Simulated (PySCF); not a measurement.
## Finite-field polarisability of C (carbon, neutral)

[He] 2s2 2p2, high-spin 3P determinant. All numbers are calculated (PySCF 2.14, scalar relativity by spin-free X2C-1e, in x2c-QZVPPall with one added diffuse shell each of s, p, d, f type (8s5p4d3f1g, 73 functions)). Frozen: 1s2. Energy changes in a uniform field (μhartree):

```json
{"axis": "x", "F (au)": "0.0043", "HF": "-100.547", "MP2": "-89.639", "CCSD": "-94.455", "CCSD(T)": "-95.093"}
{"axis": "x", "F (au)": "0.0086", "HF": "-402.263", "MP2": "-358.866", "CCSD": "-377.985", "CCSD(T)": "-380.535"}
{"axis": "y", "F (au)": "0.004", "HF": "-99.899", "MP2": "-98.776", "CCSD": "-98.954", "CCSD(T)": "-99.544"}
{"axis": "y", "F (au)": "0.008", "HF": "-399.953", "MP2": "-395.555", "CCSD": "-396.295", "CCSD(T)": "-398.675"}
```

By symmetry the remaining axis equals y.

Question: Derive α along x at CCSD(T) from the two fields.

Answer: With ΔE = −αF²/2 − γF⁴/24, α = −(16 ΔE(F) − ΔE(2F))/(6F²) = 10.28 bohr³.

Question: And the mean polarisability at each level?

Answer: The components xx, yy, zz at CCSD(T) are 10.28, 12.44, 12.44, the third axis being equal by symmetry to one of the two computed. Means: HF 11.95, MP2 11.46, CCSD 11.65, CCSD(T) 11.72 bohr³. Reference: 11.3 ± 0.4 bohr³ (recommended; Schwerdtfeger and Nagle, table of static dipole polarizabilities (2023 update)).
